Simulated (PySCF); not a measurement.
Species: (2-hydroxypropyl)methylphenylphosphine sulfide, C10H15OPS.
Numbering: `[CH3:1][C@H:2]([OH:3])[CH2:4][P@:5]([CH3:6])(=[S:7])[c:8]1[cH:9][cH:10][cH:11][cH:12][cH:13]1`

NICS = −σ at a ghost point: NICS(0) at the centroid of the ring atoms, NICS(1) 1 Å to either side along the normal of their mean plane, zz for the tensor component along that normal. Level: GIAO PBE0/pcSseg-1 (PySCF, non-relativistic, gas phase) on the PBE0-D3(BJ)/def2-SVP geometry, one conformer.

Ring bond lengths (Å), with Mayer bond orders in brackets: C8–C9 1.395 (1.46), C9–C10 1.393 (1.43), C10–C11 1.394 (1.43), C11–C12 1.395 (1.42), C12–C13 1.392 (1.47), C13–C8 1.399 (1.36).

**Question.** Give the NICS values of each ring in ppm.

**Answer.** 
```tsv
ring	type	NICS(0)	NICS(1), two faces	NICS(1)zz, two faces	rms pucker (Å)	centre to ring atoms, mean (Å)
C8–C9–C10–C11–C12–C13	6-membered carbocycle; formal bonds all aromatic	-8.6	-11.3 / -11.5	-28.3 / -28.5	0.00	1.39
```

**Question.** What do they say, and how far can they be read as aromaticity?

**Answer.** 
- C8–C9–C10–C11–C12–C13: mean NICS(1)zz -28.4 ppm, shielded. The ring is flat and has no four-coordinate atom; by the NICS criterion it is aromatic.

**Question.** How equal are the bonds by HOMA? HOMA = 1 − mean of α(R − Ropt)² over the ring bonds, with Krygowski's 1993 parameters (CC: Ropt 1.388 Å, α 257.7 Å⁻²).

**Answer.** 
- C8–C9–C10–C11–C12–C13: HOMA 0.99 = 1 − EN − GEO, with mean bond length 1.395 Å, EN = α(Ropt − mean)² = 0.012 and GEO = α × variance = 0.001. The geometric and the magnetic index point the same way.

**Question.** At the second NICS(1) probe listed for ring C8–C9–C10–C11–C12–C13, 1 Å off the ring, what do the in-plane components average?

**Answer.** The isotropic value is a third of the trace: (3 × -11.5 − (-28.5))/2 = -3.0 ppm.

**Question.** What are the shieldings of the ring atoms and their hydrogens in the same run (means over atoms taken as equivalent)?

**Answer.** 
```csv
atoms,environment,σ isotropic (ppm),"principal values of the symmetric part, first atom (ppm)"
C8,substituted aromatic carbon,43.9,"-48.1, 9.5, 170.2"
C9 (×2),aromatic CH carbon,47.8,"-68.7, 18.6, 183.1"
C10 (×2),aromatic CH carbon,51.5,"-58.5, 36.1, 175.1"
C11,aromatic CH carbon,48.7,"-61.5, 32.4, 175.3"
H on C9 (×2),aromatic hydrogen,23.27,"17.0, 20.1, 31.0"
H on C10 (×2),aromatic hydrogen,23.76,"19.8, 24.3, 27.0"
H on C11,aromatic hydrogen,23.77,"20.2, 24.9, 26.2"
```

Conformer computed: `[CH3:1][C@H:2]([OH:3])[CH2:4][P@:5]([CH3:6])(=[S:7])[c:8]1[cH:9][cH:10][cH:11][cH:12][cH:13]1`: C1–C2–C4–P5 -173°, C2–C4–P5–C6 172°, C4–P5–C8–C9 126°, H–O3–C2–C1 82°.

The PBE0/pcSseg-1 NMR shielding run behind this (28 atoms in its input) needed 2.2 min on one thread of Intel Xeon 6975P-C, with a peak memory of 2.1 GiB. The machine was shared, so the time is rough.
